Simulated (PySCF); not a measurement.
Species: C2H11NSi2.
Structure used (PBE0-D3(BJ)/def2-SVP), in Å, numbered top down from 1:
```
atom  x, y, z in Å
C1    -1.7142   -1.2594   -0.2994
Si2   -0.8185    0.0117    0.7679
C3    -0.9658    1.7306   -0.0042
Si4    1.4392   -0.6060    0.9133
N5     2.0415   -0.5988   -0.7263
H6    -1.2181   -1.3308   -1.2801
H7    -2.7681   -0.9823   -0.4584
H8    -1.6850   -2.2573    0.1645
H9    -1.4217    0.0443    2.1421
H10   -0.4386    2.4870    0.5973
H11   -0.5369    1.7418   -1.0191
H12   -2.0221    2.0329   -0.0829
H13    2.1807    0.2798    1.8830
H14    1.5938   -2.0045    1.4274
H15    2.9566   -0.9968   -0.9132
H16    1.9235    0.2505   -1.2693
```

The closed-shell ground state was solved at several levels (PySCF, density fitting, gas phase, non-relativistic).

| level | basis functions | HOMO (eV) | LUMO (eV) | gap (eV) | dipole (D) |
| --- | --- | --- | --- | --- | --- |
| CAM-B3LYP/def2-SVPD | 196 | -8.45 | 0.76 | 9.21 | 1.35 |
| KT2/pcSseg-2 | 348 | -5.92 | -1.11 | 4.81 | 1.36 |

Problem. What might PBE0/pcSseg-1 (154 basis functions) give for the same quantities?

Solution. HOMO -7.07 eV, LUMO 0.21 eV, gap 7.28 eV, dipole 1.48 D.

Problem. Over all these levels, which gives the widest orbital gap and which the narrowest?

Solution. CAM-B3LYP/def2-SVPD (range-separated hybrid) has the widest, 9.21 eV, and KT2/pcSseg-2 (GGA) the narrowest, 4.81 eV. Functional and basis both differ between the two, so the spread mixes both effects.

Problem. How far do the dipole and the HOMO energy spread over the levels?

Solution. The dipole runs from 1.35 to 1.48 D (mean 1.40 D) and the HOMO from -8.45 to -5.92 eV.

One conformer stands for the species.

Wall times with 16 atoms in the input: PBE0/pcSseg-1 NMR shielding, 19 s; KT2/pcSseg-2 NMR shielding, 65 s; TDDFT CAM-B3LYP/def2-SVPD, 1.8 min. They ran on one thread of Arm Neoverse V2. The times give a sense of scale, and aren't a controlled comparison. The hosts were shared with other jobs.
